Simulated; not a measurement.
Species: La3+. Configuration: [Xe] (the NIST ground configuration). Method: scalar-relativistic Kohn-Sham, PBE, spin-polarised, spherical densities, point nucleus; computed with a radial shooting solver on a logarithmic mesh with Libxc functionals.

Normalised radial functions P(r) = r R(r), r in bohr:

r	4d	5s
0.002674	0.0001	0.0738
0.003538	0.0002	0.0901
0.004681	0.0003	0.1078
0.006145	0.0007	0.1249
0.00813	0.0016	0.1400
0.01076	0.0034	0.1482
0.01423	0.0073	0.1430
0.01868	0.0148	0.1179
0.02472	0.0303	0.0644
0.03271	0.0597	-0.0191
0.04328	0.1129	-0.1218
0.0568	0.1987	-0.2098
0.07516	0.3306	-0.2367
0.09945	0.4983	-0.1467
0.1316	0.6567	0.0622
0.1727	0.7114	0.2821
0.2285	0.5461	0.3392
0.3024	0.0915	0.0943
0.4001	-0.5512	-0.3220
0.5293	-1.1002	-0.5209
0.6948	-1.2668	-0.2258
0.9193	-1.0195	0.4126
1.216	-0.5865	0.8948
1.609	-0.2369	0.9076
2.112	-0.0655	0.5814
2.795	-0.0103	0.2322
3.698	-0.0008	0.0551
4.893	0.0000	0.0067

4d: eigenvalue -127.14 eV, 1 radial node at r = 0.316 bohr, <r> = 0.767 bohr, 90 % of the charge inside 1.15 bohr. 5s: eigenvalue -61.665 eV, 4 radial nodes at r = 0.0309, 0.122, 0.323, 0.772 bohr, <r> = 1.54 bohr, 90 % of the charge inside 2.20 bohr.

Time and hardware: the run behind this took 0.21 s on one thread (processor not recorded).
